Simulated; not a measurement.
The numbers below are computed, except where a source is named.
Ionisation of Cm+, [Rn] 5f7 7s2, to Cm2+, [Rn] 5f8, under several functionals. Dirac Kohn-Sham, spin-unpolarised, spherical densities, finite nucleus; open shells fill j = l - 1/2 first; a radial shooting solver on a logarithmic mesh with Libxc functionals. Known Delta-SCF values: OLYP 10.116 eV; RPBE 10.679 eV. What does PBE give, and what is its highest occupied eigenvalue?

Answer. 10.854 eV by Delta-SCF; the 7s1/2 eigenvalue is -10.474 eV. NIST: 12.4 eV (semi-empirical).

Beside tabulated values, note that spin-unpolarised runs miss the spin-polarisation part of the exchange energy of open shells.

Run times: 14 timed runs behind this took 0.18 to 0.2 s of wall time each (median 0.19 s), on one thread (processor not recorded).
